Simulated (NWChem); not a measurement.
|  | SMILES | formula | geometry optimised at |
|---|---|---|---|
| A | C=C(Cl)C(F)F | C3H3ClF2 | B3LYP/6-31G* (spherical d) |
| B | N#CC(=C=C)N | C4H4N2 | B3LYP/6-31G* (spherical d) |
| C | F[C@H]1[C@@](C1)(Cl)F | C3H3ClF2 | B3LYP/6-31G* (spherical d) |
| D | [C@H]1([C@H](F)[C@H]1Cl)F | C3H3ClF2 | B3LYP/6-31G* (spherical d) |

### Question
Rank by solvation free energy in water, lowest first, as NWChem gives it at B3LYP/6-31G* with SMD on gas-phase geometries. Flexible species stand in one conformer each, which need not be the lowest.

### Answer
B (-4.7 kcal/mol), D (-1.8 kcal/mol), C (-1.1 kcal/mol), A (0.2 kcal/mol)
